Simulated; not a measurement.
Ca VI, configuration [He] 2s2 2p5 3s2 3p4 (not the ground configuration).

Method: non-relativistic Kohn-Sham, PBE, spin-polarised, spherical densities, point nucleus; open shells are filled with parallel spins first; computed with a radial shooting solver on a logarithmic mesh with Libxc functionals.

Energy parts (eV):
| part | energy |
|---|---|
| total | -17877.125 |
| kinetic | 17862.822 |
| electron-nucleus | -40928.709 |
| Hartree | 6067.343 |
| exchange-correlation | -878.580 |

Orbitals (lengths in bohr, moments of r in powers of bohr; r(max) is where P^2 peaks; r(90%) holds 90 % of the orbital's charge):
| orbital | occ. | eigenvalue (eV) | r(90%) | r(max) | <1/r> |
|---|---|---|---|---|---|
| 1s up | 1 | -4065.156 | 0.138 | 0.05081 | 19.54 |
| 1s down | 1 | -4061.629 | 0.138 | 0.05079 | 19.55 |
| 2s up | 1 | -523.6217 | 0.557 | 0.2982 | 4.099 |
| 2s down | 1 | -518.1315 | 0.558 | 0.2988 | 4.085 |
| 2p up | 3 | -451.8503 | 0.523 | 0.2427 | 4.033 |
| 2p down | 2 | -445.2674 | 0.525 | 0.2436 | 4.019 |
| 3s up | 1 | -123.4795 | 1.53 | 0.9291 | 1.357 |
| 3s down | 1 | -119.4122 | 1.54 | 0.9335 | 1.346 |
| 3p up | 3 | -103.3102 | 1.60 | 0.9412 | 1.276 |
| 3p down | 1 | -99.3260 | 1.63 | 0.9478 | 1.263 |

The highest occupied level is 3p down at -99.326 eV. The spin density at the nucleus is -0.365 e/bohr^3 (1s -2.794, 2s 1.855, 3s 0.575), a Fermi contact field of -19.1 T. The density falls to 0.001 e/bohr^3 at r = 2.49 bohr. Summed over all electrons, <r^2> = 8.738 bohr^2, which gives a Langevin (diamagnetic) susceptibility term of -6.92 x 10^-6 cm^3/mol.

Time and hardware: the run behind this took 0.21 s on one thread (processor not recorded).
